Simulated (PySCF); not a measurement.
H2O2S2, SMILES OSSO. Atoms are numbered in the order given.

```xyz
6

O      1.8568     0.4196    -0.6945
S      0.9207    -0.4141     0.4427
S     -0.9207     0.4141     0.4427
O     -1.8568    -0.4196    -0.6945
H      1.7944    -0.0745    -1.5273
H     -1.7944     0.0745    -1.5273
```

Geometry optimised at B3LYP-D3(BJ)/def2-SVP. Other conformers were not sampled.

Calculation: PBE/def2-TZVPD (PySCF).

ESP charges are fitted to the potential on shells at 1.4 to 2.0 van der Waals radii. Atomic charges (e):

```tsv
atom	IAO	ESP fit	meta-Löwdin
O1	-0.67	-0.42	[?]
S2	0.30	0.06	[?]
S3	0.30	0.06	[?]
O4	-0.67	-0.42	[?]
H5	0.37	0.36	[?]
H6	0.37	0.36	[?]
```

Question: What belongs in the gaps? (The exact figures need the calculation; the answer reports its results.)

Answer: 
- O1, meta-Löwdin: -0.60
- S2, meta-Löwdin: 0.26
- S3, meta-Löwdin: 0.26
- O4, meta-Löwdin: -0.60
- H5, meta-Löwdin: 0.34
- H6, meta-Löwdin: 0.34
